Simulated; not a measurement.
Task: Predict a relaxed structure of [closo-2-(vinyl)B5H4]2- (C₂H₇B₅²⁻), charge -2, singlet, at B3LYP-D4/def2-SVPD.

Result: 
```xyz
14

B     0.1378    0.0404   -0.0508
B    -0.0051   -1.6585    0.5696
B     0.9320   -0.4944    1.3428
B     0.2752   -1.3144   -1.0533
B     1.6161   -1.0439   -0.0851
C    -0.4418    1.4358   -0.3708
C    -1.6838    1.9881   -0.2202
H     0.3057    2.1229   -0.8112
H    -2.5172    1.4146    0.2042
H    -1.9070    3.0232   -0.5138
H    -0.6768   -2.5613    1.0628
H     1.2152   -0.0701    2.4472
H    -0.0523   -1.6512   -2.1755
H     2.8020   -1.2314   -0.3459
```
Point group Cs (tolerance 0.1 Å). This is one stationary point.

A multiply charged anion in the gas phase is held together partly by the finite basis. The highest occupied level of the charge -2 singlet lies above zero (up to 4.00 eV). The electron is either unbound and held by the finite basis, or the level is raised by self-interaction error.

Cost: the B3LYP-D4/def2-SVPD relaxation behind this (14 atoms in its input) took 17 s of wall time on 4 threads of Arm Neoverse V1. Command: `dft run in.yaml --threads 4 --pin off --events-out ev --progress --plain --max-ram 4787MiB`. The host was shared, so the time is rough. The program was a development build.
